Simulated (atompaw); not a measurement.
Pseudopotential generation for fluorine (F): PAW (atompaw), PBE, non-relativistic.

The input file (atompaw 4.2.0.5):

```
F 9
GGA-PBE loggrid 1500 logderivrange -4 5 226
2 2 0 0 0 0
2 1 5
0 0 0
c
v
v
2
1.55 1.35 1.30 1.10
y
-1.75
n
y
3.75
n
y
0.05
n
custom polynom2 7 10 vanderbiltortho sinc
3 -0.5 vpsmatchnc
0.35
1.55
1.55
1.55
1.40
PWSCFOUT
UPFDX 0.0125d0 UPFXMIN -7.d0 UPFZMESH 9.d0
END
```

Command:

```bash
atompaw < F.input > F.log
```

Output (summary file):

```
[... start of the log left out ...]
 Total energy
   Total                    :     -199.30140194287341
   Valence                  :      -59.03058356936879

 PAW parameters:
       lmax =            2
         rc =    1.5509245796121587
        irc =          984
   rc_shape =    1.3515291219388417
    rc_vloc =    1.3008375261375502
    rc_core =    1.0994299674367758
   Vloc: VPS match (norm-conservation) with l= 3;e=  -5.0000E-01
   Projector type: improved polynomial pseudization + Vanderbilt ortho.
   Sinc^2 compensation charge shape zeroed at   1.3515E+00

 Number of basis functions     5
 No.   n  nodes  l      Energy         Cp coeff         Occ
  1    2    1    0   -0.2191708E+01 -0.2191126E-06  0.2000000E+01
  2  999    2    0   -0.1750000E+01  0.6602832E-01  0.0000000E+00
  3    2    0    1   -0.8174083E+00  0.1913847E+01  0.5000000E+01
  4  999    1    1    0.3750000E+01 -0.1585825E+01  0.0000000E+00
  5  999    0    2    0.5000000E-01 -0.1091927E+03  0.0000000E+00

 Eigenvalues of overlap operator (in the basis of projectors):
    1       -2.93503954E-05
    2        7.75649878E-01
    3        2.09444042E+00
    4        5.31554639E+02
    5        1.97759966E+04

The overlap operator has at least one negative eigenvalue!
It might be not positive definite...
Program is stopping.
This probably means that your projectors are too similar
or that your PAW basis is incomplete.
Advice: try to change your input parameters (f.i. : reference energies).
```

The run stopped because the overlap operator built from these waves and projectors is not positive definite.

The run took about 0.27 s on one core of a shared server CPU.
